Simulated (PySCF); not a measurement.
A PySCF script (with the pyscf-properties extension) for the NMR shieldings of `O=Cc1ccsc1`, C₅H₄OS, on a PBE0-D3(BJ)/def2-TZVP geometry:

```python
import basis_set_exchange as bse
import numpy as np
from pyscf import gto, dft
from pyscf.prop import nmr

atoms = """
O    -2.693768    0.564516    0.451294
C    -1.817558   -0.251402    0.310969
C    -0.409080    0.068580    0.067341
C     0.615479   -0.903911   -0.093835
C     1.835880   -0.342076   -0.308072
S     1.739190    1.365149   -0.313766
C     0.072889    1.350836   -0.030623
H    -2.041522   -1.338036    0.361382
H     0.444054   -1.971953   -0.050994
H     2.783776   -0.834207   -0.462135
H    -0.498919    2.262369    0.054449
"""
names = dict.fromkeys(["O", "C", "S", "H"], "pcSseg-2")
basis = {el: gto.basis.parse(bse.get_basis(n, elements=[el], fmt="nwchem")) for el, n in names.items()}
mol = gto.M(atom=atoms, basis=basis, charge=0, verbose=0)
mf = dft.RKS(mol, xc="HYB_GGA_XC_WB97X_D")
mf.grids.level = 2
mf.grids.alignment = dft.numint.BLKSIZE   # the property module wants whole blocks of grid points
mf.conv_tol = 1e-9
mf.kernel()

calc = nmr.RKS(mf)   # GIAO
C = mf.mo_coeff
Co = C[:, mf.mo_occ > 0]
resp = mf.gen_response(singlet=True, hermi=2)
def vind(x):   # induced exchange potential for any number of trial vectors
    d = np.einsum("pi,xij,qj->xpq", C, 2 * x.reshape(-1, C.shape[1], Co.shape[1]), Co, optimize=True)
    return np.einsum("xpq,pi,qj->xij", resp(d - d.transpose(0, 2, 1)), C, Co, optimize=True).ravel()
mo1, _ = nmr.rhf.solve_mo1(calc, with_cphf=vind)
sigma = calc.kernel(mo1)
for i, s in enumerate(sigma):   # ppm
    w = np.linalg.eigvalsh((s + s.T) / 2)
    print("%2d %-2s iso %8.1f  s11 %8.1f  s22 %8.1f  s33 %8.1f" % (i, mol.atom_pure_symbol(i), w.mean(), *w))
```

Q: Give the expected output.

A: 
```
 0 O  iso   -313.9  s11   -917.8  s22   -407.5  s33    383.6
 1 C  iso     -9.4  s11   -100.8  s22    -17.6  s33     90.3
 2 C  iso     32.8  s11    -43.2  s22     17.0  s33    124.4
 3 C  iso     45.9  s11    -42.5  s22     26.8  s33    153.5
 4 C  iso     47.2  s11    -48.7  s22     45.2  s33    145.2
 5 S  iso    240.8  s11    107.4  s22    242.0  s33    373.1
 6 C  iso     40.4  s11    -57.6  s22     22.9  s33    155.9
 7 H  iso     21.3  s11     18.2  s22     22.2  s33     23.5
 8 H  iso     23.9  s11     21.7  s22     23.3  s33     26.7
 9 H  iso     24.1  s11     21.3  s22     24.3  s33     26.7
10 H  iso     23.1  s11     20.1  s22     22.4  s33     26.6
```

These numbers come from an equivalent density-fitted implementation of the same equations, which agrees with the script to about 0.01 ppm for H and up to a few tenths of a ppm for heavy atoms, so last digits may differ.

Q: Turn these shieldings into chemical shifts. Scale: $^{17}$O (σref 328.24) against H2O; $^{13}$C (σref 186.29) and $^{1}$H (σref 31.63) against TMS; CS2 for $^{33}$S (σref 510.68) (reference shieldings calculated alike).

A: Averaging equivalent atoms: O 0: 642.1; C 1: 195.7; C 2: 153.5; C 6: 145.9; C 3: 140.3; C 4: 139.1; S 5: 270; H 7: 10.34; H 10: 8.57; H 8: 7.76; H 9: 7.51 ppm. Unscaled 17O shifts of doubly bonded oxygen tend to come out too high, by tens of ppm or more. Experimental scales use liquid or dissolved standards, which lie at an offset from isolated H2O (liquid H2O: subtract about 36 ppm).

Size and cost of the density-fitted run: 315 basis functions, 73 s wall time on 1 thread of an AMD EPYC 7R43 64-Core, shared host; peak memory 1.4 GiB.
